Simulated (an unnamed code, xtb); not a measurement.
One start, two levels: CH7FSi2 (intended: SMILES FC[SiH2][SiH3]), all coordinates scaled by 1.20.

```xyz
11

F      1.8968    -1.7223     0.8478
C      0.6426    -0.9755     1.6337
Si    -0.9413    -0.4141     0.1527
Si     0.0782     1.2964    -1.6408
H      1.0894     0.1210     2.2421
H      0.1284    -1.8064     2.5376
H     -2.2866     0.3552     0.9960
H     -1.5143    -1.8633    -0.6748
H      1.4253     0.5268    -2.4810
H      0.6522     2.7421    -0.8078
H     -1.1707     1.7403    -2.8055
```
Charge 0, spin multiplicity 1.

With GFN2-xTB in xtb 6.7.1 the first stationary point (minimum) lies 122.7 kcal/mol below the start; the intended bonds are there; point group C1.

Task: What does B3LYP (VWN5)/def2-TZVP, restricted (unnamed code) give from the same start?

Result: The same connectivity: the first stationary point (minimum) lies 125.8 kcal/mol below the start; the intended bonds are there; point group C1.
Distances (Å): F1–C2 1.407, C2–Si3 1.908, C2–H5 1.094, C2–H6 1.094, Si3–Si4 2.352, Si3–H7 1.487, Si3–H8 1.484, Si4–H9 1.482, Si4–H10 1.485, Si4–H11 1.484; angles (°): F1–C2–Si3 110.1, F1–C2–H5 107.7, F1–C2–H6 107.6, Si3–C2–H5 111.6, Si3–C2–H6 111.6, H5–C2–H6 108.0, C2–Si3–Si4 111.5, C2–Si3–H7 106.8, C2–Si3–H8 109.2, Si4–Si3–H7 110.4, Si4–Si3–H8 110.6, H7–Si3–H8 108.3, Si3–Si4–H9 111.0, Si3–Si4–H10 110.0 (the first ones only). B3LYP (VWN5): Another start of this set ends 57.4 kcal/mol lower at this level (F[SiH2]C[SiH3]; C1). Bonds are judged by distance (1.2 times the sum of covalent radii, 1.32 for bridging hydrogen, 1.5 where pieces are held stiffly; atoms across a flat four-ring of two O, N, S or halogen bridges, and doubly bridged s-block atoms, are not joined).
